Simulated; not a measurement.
Computed with an electronic-structure code on PBE0-D4/def2-TZVP structures; ΔE is electronic, products minus reactants. CCSD(T)/CBS adds triple-zeta CCSD(T) − MP2 to the extrapolated MP2 energy (def2 sets, frozen cores). Functionals use def2-TZVPP. B3LYP here is the variant with VWN-RPA as its local correlation; programs differ in this. For Ge outer-core shells are correlated without core-valence functions, which leaves a few kJ/mol of doubt a bond. Scalar relativity is left out up to krypton. One conformer a species, not always the lowest.

`[GeH3][SiH2][GeH2][GeH3]` + `FC1CC1` → `F[C@H]1C[C@@H]1[GeH3]` + `[GeH3][SiH2][GeH3]`  (formal exchange of groups at a Ge–Ge bond)

`[GeH3][SiH2][GeH2][GeH3]`:

```xyz
14

Ge   -0.850   -2.041   -0.930
Si   -1.025   -0.770    1.074
Ge    0.824    0.718    1.240
Ge    0.980    2.076   -0.762
H     0.492   -2.791   -0.969
H    -1.988   -3.069   -1.046
H    -0.913   -1.104   -2.149
H    -1.073   -1.682    2.250
H    -2.284    0.022    1.043
H     2.124   -0.094    1.394
H     0.687    1.629    2.474
H     1.238    1.176   -1.982
H     2.125    3.095   -0.650
H    -0.337    2.836   -0.987
```

`FC1CC1`:

Z-matrix (Å, degrees):
```
C
C 1 1.482
C 1 1.482 2 61.3
F 1 1.365 2 117.6 3 -108.0
H 1 1.084 2 120.4 3 110.4
H 2 1.083 1 118.6 3 -109.0
H 2 1.083 1 116.4 3 106.8
H 3 1.083 1 116.4 2 -106.8
H 3 1.083 1 118.6 2 109.0
```

`F[C@H]1C[C@@H]1[GeH3]`:

```xyz
12

F     1.875   -1.666   -0.527
C     0.715   -1.156   -0.019
C     0.822   -0.220    1.121
C     0.437    0.285   -0.258
Ge   -1.359    0.907   -0.644
H    -0.083   -1.890   -0.057
H     1.824    0.012    1.462
H     0.072   -0.264    1.903
H     1.235    0.801   -0.781
H    -1.538    2.360   -0.171
H    -2.347    0.007    0.121
H    -1.655    0.823   -2.150
```

`[GeH3][SiH2][GeH3]`:

```xyz
11

Ge    1.655   -0.066   -1.097
Si   -0.307    0.931   -0.194
Ge   -1.436   -0.599    1.236
H     2.401    0.908   -2.025
H     1.286   -1.322   -1.904
H     2.606   -0.484    0.037
H    -1.214    1.338   -1.302
H     0.064    2.150    0.576
H    -0.514   -1.020    2.392
H    -1.832   -1.861    0.451
H    -2.709    0.026    1.830
```

Task: Is it downhill or uphill in electronic energy at CCSD(T)/CBS, and by how much? (Best estimate.)

Result: Computed: Uphill: ΔE = +49.5 kJ/mol.

Task: What do these levels give: PBE-D4, r2SCAN-D4, B3LYP-D4, ωB97M-V, PBE0, CCSD/def2-TZVPP? (An estimate is asked.)

Result: The calculation gave: PBE-D4 57.2, r2SCAN-D4 54.0, B3LYP-D4 55.6, ωB97M-V 51.1, PBE0 55.6, CCSD/def2-TZVPP 48.8 kJ/mol.

Largest T1 diagnostic among the species: 0.012.

Wall times of runs on species here (9 to 14 atoms): PBE-D4/def2-TZVPP single point (4 runs), 1.8 to 3 s each on 2 to 4 threads, plus one NVIDIA H100 GPU for one of the runs; B3LYP-D4/def2-TZVPP single point (4 runs), 3.5 to 6 s each on 2 to 4 threads, plus one NVIDIA H100 GPU for one of the runs; wB97M-V/def2-TZVPP single point (4 runs), 5.5 to 14 s each on 2 to 4 threads, plus one NVIDIA H100 GPU for one of the runs; PBE0-D4/def2-TZVP vibrational analysis (3 runs), 61 s to 5.2 min each on 2 to 4 threads, plus one NVIDIA H100 GPU for one of the runs. They ran on Arm Neoverse V1 or Intel Xeon Platinum 8488C (where recorded). Some hosts and some GPUs were shared, and the program was a development build.
